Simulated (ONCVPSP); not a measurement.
**LDA (Perdew-Wang 92) ONCV dataset for Bi (Z = 83), scalar-relativistic all-electron reference.**

Bi (Z = 83), optimised norm-conserving Vanderbilt (ONCV), made with ONCVPSP 4.0.1 (LDA (Perdew-Wang 92), scalar-relativistic). Core [Xe] 4f14, reference 5d10 6s2 6p3. Waves: 6s: rc 1.40 bohr, ncon 4, nbas 9, qcut 4 1/bohr, local; 6p: rc 1.90 bohr, ncon 4, nbas 7, qcut 3.7 1/bohr, 2 projectors, debl 1.3 Ha; 5d: rc 1.40 bohr, ncon 4, nbas 9, qcut 13.3 1/bohr, 2 projectors, debl 3.9 Ha. Local part: the s channel. Core correction: none.

**Question.** Is a potential produced?

**Answer.** No. ONCVPSP 4.0.1 stopped with "optimize: ERROR ps0norm > uunorm, code will stop": the continuity conditions at rc already need more norm inside rc than the all-electron wave has, so norm conservation cannot be met. It happened in the s channel.

Time and hardware: the ONCVPSP run behind this lasted 0.37 s of wall time on one thread (processor not recorded).
